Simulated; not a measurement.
The gradient vanishes at this geometry of [AlH2]+ (point group D∞h).

```xyz
3

Al     0.0000     0.0000     0.0000
H      0.2495    -1.5090     0.1890
H     -0.2495     1.5090    -0.1890
```
Charge +1, spin multiplicity 1.

Q: Is this stationary point a minimum or a saddle point for Hartree-Fock/cc-pVTZ, restricted? Give the evidence from the Hessian.

A: Minimum. Modes (cm⁻¹): 607, 607, 2138, 2220.
